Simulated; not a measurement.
All-electron atom: Lv in [Rn] 5f14 6d10 7s1.5 7p4.5 (fractional occupations, a model configuration). All-electron calculation, scalar-relativistic Kohn-Sham, r2SCAN, spin-polarised, spherical densities, finite nucleus; open shells are filled with parallel spins first (spin-orbit coupling, left out, can overturn this in heavy ions); meta-GGA in the generalised Kohn-Sham scheme; Fermi nuclear charge, rms radius 6.12 fm (estimated from 0.836 A^(1/3) + 0.57 fm). Program: a radial shooting solver on a logarithmic mesh with Libxc functionals.

Normalised radial functions P(r) = r R(r), r in bohr:

r         6p down  7p down
0.002518   0.0299   0.0091
0.002955   0.0375   0.0114
0.003468   0.0469   0.0143
0.00407    0.0584   0.0178
0.004776   0.0723   0.0221
0.00556    0.0880   0.0268
0.006524   0.1074   0.0327
0.007656   0.1296   0.0395
0.008985   0.1544   0.0471
0.01054    0.1811   0.0552
0.01237    0.2081   0.0634
0.01452    0.2330   0.0710
0.01704    0.2524   0.0769
0.02       0.2616   0.0797
0.02347    0.2548   0.0776
0.02754    0.2262   0.0689
0.03232    0.1705   0.0518
0.03792    0.0858   0.0260
0.0445    -0.0242  -0.0076
0.05222   -0.1476  -0.0452
0.06129   -0.2623  -0.0801
0.07192   -0.3379  -0.1030
0.0844    -0.3417  -0.1039
0.09904   -0.2509  -0.0758
0.1162    -0.0676  -0.0195
0.1364     0.1688   0.0526
0.1601     0.3817   0.1170
0.1878     0.4778   0.1449
0.2204     0.3871   0.1150
0.2587     0.1084   0.0279
0.3035    -0.2678  -0.0873
0.3562    -0.5820  -0.1794
0.418     -0.6725  -0.1978
0.4906    -0.4607  -0.1198
0.5757    -0.0010   0.0313
0.6756     0.5419   0.1941
0.7928     0.9792   0.2969
0.9229     1.1800   0.2939
1.083      1.1454   0.1771
1.271      0.9291  -0.0239
1.492      0.6420  -0.2526
1.75       0.3796  -0.4531
2.054      0.1913  -0.5883
2.41       0.0812  -0.6445
2.829      0.0286  -0.6271
3.319      0.0083  -0.5538
3.895      0.0019  -0.4473
4.571      0.0003  -0.3301
5.364      0.0000  -0.2205
6.295      0.0000  -0.1323
7.387      0.0000  -0.0704
8.669      0.0000  -0.0329
10.17      0.0000  -0.0133

6p down: eigenvalue -97.504 eV, 4 radial nodes at r = 0.0431, 0.122, 0.271, 0.576 bohr, <r> = 1.05 bohr, 90 % of the charge inside 1.49 bohr. 7p down: eigenvalue -4.894 eV, 5 radial nodes at r = 0.0430, 0.122, 0.269, 0.559, 1.25 bohr, <r> = 3.06 bohr, 90 % of the charge inside 4.60 bohr.

Run time: the run behind this took 0.3 s (wall time) on one thread (processor not recorded).
